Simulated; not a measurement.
Reactions of CH4FISi (`C[SiH](F)I`).

Isolated molecules relaxed with PBE0-D4/def2-TZVP; ΔE leaves out vibrations. CCSD(T)/CBS is the MP2 limit (def2-TZVPP, def2-QZVPP) plus CCSD(T) − MP2 in def2-TZVPP, frozen cores. This one scheme is used for every species, atoms too. Functionals use def2-TZVPP. Open shells (•) are unrestricted, without spin–orbit coupling. Spin–orbit coupling would lower the free atoms: a little for F. def2 core potentials past Kr. For Ga, I, Se outer-core shells are correlated without core-valence functions, so the limit isn't a true one: a few kJ/mol of doubt a bond, and 10 to 20 or more in all where bonds break to atoms. Scalar relativity is left out up to krypton. One conformer a species, not always the lowest.

```csv
reaction,B2PLYP (kJ/mol),CCSD(T)/CBS(def2) (kJ/mol)
`C[SiH](F)I` → F• + `C[SiH]I`•,637,655
`C[SiH](F)I` + `CF` → `C[SiH](I)CF` + H–F,160,149
`C[SiH](F)I` + SiH₄ → `F[SiH]([SiH3])I` + CH₄,11,9
`C[SiH](F)I` + `CC` → `CC[SiH](F)I` + CH₄,3,0
`C[SiH](F)I` + H₂S → `F[SiH](S)I` + CH₄,-56,-55
`C[SiH](F)I` → H• + `C[Si](F)I`•,397,410
`C[SiH](F)I` → `C[Si]F` + HI,279,291
`C[SiH](F)I` + `[Cl][Ga]([Cl])[SeH]` → `C[Se][Ga]([Cl])[Cl]` + `F[SiH2]I`,60,61
`C[SiH](F)I` → `CI` + `F[SiH]`,339,349
`C[SiH](F)I` + NH₃ → `C[SiH](N)I` + H–F,82,76
```

Largest T1 diagnostic: 0.015, for `F[SiH]`.

Wall times of runs on species here (2 to 11 atoms): PBE0-D4/def2-TZVPP single point (22 runs), 0.15 to 8 s each; PBE0-D4/def2-TZVP vibrational analysis (20 runs), 1.2 s to 4.7 min each. They ran on 2 to 4 threads of various AMD EPYC, Arm Neoverse and Intel Xeon processors (where recorded). Some hosts were shared with other jobs. The program was a development build.
